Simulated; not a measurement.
The numbers below are computed, except where a source is named.
Problem. Coulomb parameter of the 3d shell of the iron ion Fe2+ in the model configuration [Ar] 3d4.5 4p1.5, as a second difference U = [E(n + 1) + E(n - 1) - 2 E(n)] / (1)^2 with all orbitals relaxed. "Bare": the charge of the atom changes with n. "Screened": the 4p shell takes up the change at fixed total charge, which measures U(3d,3d) + U(4p,4p) - 2 U(3d,4p). Level of theory: scalar-relativistic Kohn-Sham, BLYP, spin-unpolarised, spherical densities, point nucleus (a radial shooting solver on a logarithmic mesh with Libxc functionals). Estimate both.

Solution. U(bare) = 17.832 eV, U(screened by 4p) = 5.990 eV, against the Slater integral F0(3d,3d) = 25.767 eV with frozen orbitals.

Run times: 5 timed runs behind this needed 0.11 to 0.12 s of wall time each (median 0.11 s), on one thread (processor not recorded).
